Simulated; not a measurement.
trans-[CrF2(en)2]+ (C4H16CrF2N4⁺). Charge 1, multiplicity 4. Geometry PBE-D4/def2-SVP, basis def2-TZVP.

```csv
run,HOMO (eV),LUMO (eV)
A,-8.72,-5.49
B,-7.95,-6.00
C,-11.29,-4.31
D,-10.72,-4.51
```

HOMO and LUMO are taken over both spins.

**Question.** The runs used PBE, PBE0, r2SCAN, r2SCAN0. Estimate which is which.

**Answer.** A r2SCAN (0 % exact exchange); B PBE (0 % exact exchange); C r2SCAN0 (25 % exact exchange); D PBE0 (25 % exact exchange). Exact exchange lowers occupied and raises empty levels; among semilocal functionals meta-GGAs tend to open the gap a little, and such runs are hard to tell apart. The gap grows from 1.96 eV (PBE) to 6.98 eV (r2SCAN0).

Run times: 4 timed runs behind this (inputs of 27 atoms) needed 15 to 46 s of wall time each, on 8 threads of Arm Neoverse V2. For example: PBE-D4/def2-TZVP single point, 15 s. The hosts were shared, and the program was a development build.
